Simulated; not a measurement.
Reactions of AlClH$_{4}$OSi, SMILES `[OH][Al]([SiH3])[Cl]`.

Isolated molecules relaxed with PBE0-D4/def2-TZVP; ΔE leaves out vibrations. CBS: MP2 limit from def2 TZ/QZ plus the TZ coupled-cluster correction, frozen cores. This one scheme is used for every species, atoms too. DFT in def2-TZVPP. Open shells (•) are unrestricted, without spin–orbit coupling. Spin–orbit coupling would lower the free atoms: a little for Al, Cl, O, Si. Elements past krypton have def2 core potentials. Bonds to Br, Ge, Sn are less sure, by a few kJ/mol each and by 10 to 20 or more in all where they break to atoms, as the def2 sets lack core-valence functions. Scalar relativity is left out up to krypton. Each species was taken in one conformer, which may not be the lowest.

| reaction | CCSD(T)/CBS(def2) (kJ/mol) |
| --- | --- |
| `[OH][Al]([SiH3])[Cl]` + `OC(F)(F)F` → `FC(F)(F)O[SiH3]` + `[OH][AlH][Cl]` | -74 |
| `[OH][Al]([SiH3])[Cl]` + `OCO[SiH2]F` → `O[CH2][Al]([OH])[Cl]` + `F[SiH2]O[SiH3]` | -122 |
| `[OH][Al]([SiH3])[Cl]` + `OC#CO` → `[OH][Al]([OH])[Cl]` + `OC#C[SiH3]` | -286 |
| `[OH][Al]([SiH3])[Cl]` + `OCCCCl` → `[SiH3][Al]([Cl])[Cl]` + `OCCCO` | 8 |
| `[OH][Al]([SiH3])[Cl]` + `N[BH][SnH3]` → `[OH][Al]([SiH3])[SnH3]` + `NBCl` | 35 |
| `[OH][Al]([SiH3])[Cl]` + CH₃OH → `C[O][Al]([OH])[SiH3]` + HCl | 34 |
| `[OH][Al]([SiH3])[Cl]` + HBr → `[OH][Al]([Cl])[Br]` + SiH₄ | -147 |
| `[OH][Al]([SiH3])[Cl]` + `[CH3][Ge][F]` → `[F][Al]([SiH3])[Cl]` + `[CH3][Ge][OH]` | ? |
| `[OH][Al]([SiH3])[Cl]` → `[OH][AlH][Cl]` + `[SiH2]` | ? |
| `[OH][Al]([SiH3])[Cl]` → Al• + Cl• + 4 H• + O• + Si• | ? |

(1) Fill in the missing values. (Estimate.)

Largest T1 diagnostic: 0.018, for Al•.

Answers

(1) The program gave: `[OH][Al]([SiH3])[Cl]` + `[CH3][Ge][F]` → `[F][Al]([SiH3])[Cl]` + `[CH3][Ge][OH]`: -17.9 kJ/mol; `[OH][Al]([SiH3])[Cl]` → `[OH][AlH][Cl]` + `[SiH2]`: +245.7 kJ/mol; `[OH][Al]([SiH3])[Cl]` → Al• + Cl• + 4 H• + O• + Si•: +2576.4 kJ/mol.

Wall-clock times of runs on species here (2 to 13 atoms): PBE0-D4/def2-TZVPP single point (26 runs), 0.2 to 7 s each on 2 to 4 threads; PBE0-D4/def2-TZVP relaxation (26 runs), 0.65 s to 1.8 min each on 2 to 4 threads; CCSD(T)/def2-TZVPP single point (26 runs), 0.25 s to 4.4 min each on 2 to 4 threads, plus one NVIDIA H100 GPU for 2 of the runs; PBE0-D4/def2-TZVP vibrational analysis (22 runs), 0.9 s to 3.5 min each on 2 to 4 threads. They ran on various AMD EPYC, Arm Neoverse and Intel Xeon processors (where recorded). Some hosts and some GPUs were shared with other jobs. The program was a development build.
